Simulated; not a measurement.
Ge2+, 30 electrons, occupied as [Ar] 3d10 4s2. All-electron calculation, Dirac Kohn-Sham, revPBE, spin-unpolarised, spherical densities, point nucleus. Program: a radial shooting solver on a logarithmic mesh with Libxc functionals.

Radial electron density D(r) = 4 pi r^2 rho(r):

r (bohr)  D(r) (e/bohr)
0.003529          3.225
0.004043          4.065
0.004632          5.100
0.005307          6.363
0.00608           7.889
0.006966          9.712
0.007981          11.86
0.009143          14.34
0.01039           16.99
0.01191           20.10
0.01364           23.45
0.01563           26.93
0.0179            30.39
0.02051           33.61
0.0235            36.34
0.02692           38.34
0.03085           39.38
0.03506           39.37
0.04017           38.36
0.04602           36.54
0.05272           34.40
0.0604            32.58
0.0692            31.79
0.07928           32.54
0.09083           34.98
0.1041            38.66
0.1183            42.34
0.1355            45.16
0.1552            45.62
0.1779            43.05
0.2038            37.86
0.2335            31.51
0.2675            26.01
0.3064            23.04
0.3511            23.15
0.399             25.24
0.4572            27.78
0.5238            28.75
0.6001            27.16
0.6875            23.22
0.7876            18.01
0.9024            12.83
1.034             8.597
1.184             5.627
1.346             3.856
1.542             2.713
1.767             1.979
2.024             1.419
2.319            0.9455
2.657            0.5611
3.044            0.2889
3.488            0.1263
3.996           0.04543
4.542           0.01405
5.203          0.003112
5.961         0.0005101

D(r) has 3 maxima, at r = 0.0329, 0.148, 0.515 bohr, and minima at 0.0698, 0.327 bohr, inside which lie 2.10, 10.98 electrons.

Time and hardware: the calculation behind this took 0.13 s of wall time on one thread (processor not recorded).
